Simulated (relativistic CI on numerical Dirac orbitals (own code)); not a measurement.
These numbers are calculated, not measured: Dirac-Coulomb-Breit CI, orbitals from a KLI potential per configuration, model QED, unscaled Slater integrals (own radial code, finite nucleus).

The strongest absorption lines from the ground level of an ion, among the configurations computed and to levels below about 560 eV (vacuum wavelength in Å, gf): 25.767 (6.1), 25.817 (1.4), 25.849 (0.72), 25.902 (2.4), 26.156 (6.7), 31.083 (0.33), 31.283 (0.51), 32.235 (0.36).

(1) Which ion is it?
A. Hs LXVIII
B. Lr LXIII
C. Lr LXI
D. Nh LXXIII

Results:

(1) B. Lr LXIII has 41 electrons and the ground level 4s²4p⁶4d⁵ ²D5/2; the strongest line goes to 4s²4p⁶4d⁴4f ²F°7/2. The pattern of lines fixes the number of electrons, and along that sequence the line energies rise steadily with the charge (about as its square where n changes within one kind of shell, about linearly where n is kept but much faster in heavy ions where fine structure, which grows about as Z⁴, sets the gap, and irregularly where shells cross), which fixes Z. Configurations outside the model, such as inner-shell arrays, can give stronger lines. At this charge energies of transitions that change n are usually good to better than 1 %, and those within a shell (Δn = 0) to a few per cent.

LS names give the leading component of a level, which can be under half, so a name can repeat, a term be missing and a line seem to break the LS rules.

The calculation behind this took 1.4 s of wall time on one thread of AMD EPYC 7R43 (Zen 3). The host was shared with other jobs, which can slow a run.
